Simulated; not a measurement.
Correlation energies from several functionals, in hartree. Species: Ca+ [Ar] 4s1; Pb3+ [Xe] 4f14 5d10 6s1; Ra [Rn] 7s2; Cn [Rn] 5f14 6d10 7s2. Method: non-relativistic Kohn-Sham, r2SCAN, spin-polarised, spherical densities, point nucleus; meta-GGA in the generalised Kohn-Sham scheme; computed with a radial shooting solver on a logarithmic mesh with Libxc functionals. Every spin shell is full or empty, so the densities are truly spherical. Functionals are evaluated on that one density, not self-consistently.

\begin{tabular}{lrrrr}
functional & Ca+ & Pb3+ & Ra & Cn \\ \hline
PW92 & -1.5359 & -8.4097 & -9.1811 & -12.205 \\
PZ & -1.5330 & -8.4164 & -9.1923 & -12.223 \\
Chachiyo & -1.5096 & -8.3200 & -9.0838 & -12.085 \\
PBE & -0.75014 & -4.9524 & -5.4283 & -7.4228 \\
P86 & -0.85672 & -5.5561 & -6.1091 & -8.2968 \\
AM05 & -1.3978 & -7.9332 & -8.6609 & -11.581 \\
OP (B88) & -0.77442 & -4.2827 & -4.6591 & -6.1741 \\
TPSS & -0.75281 & -4.9488 & -5.4267 & -7.4180 \\
revTPSS & -0.76954 & -4.9867 & -5.4745 & -7.4700 \\
B95 & -0.88759 & -6.1609 & -6.7565 & -9.2850 \\
Tao-Mo & -0.69479 & -4.8441 & -5.3088 & -7.2939 \\
\end{tabular}

Timing: 4 timed runs behind this took 0.22 to 0.53 s of wall time each, on one thread (processor not recorded).
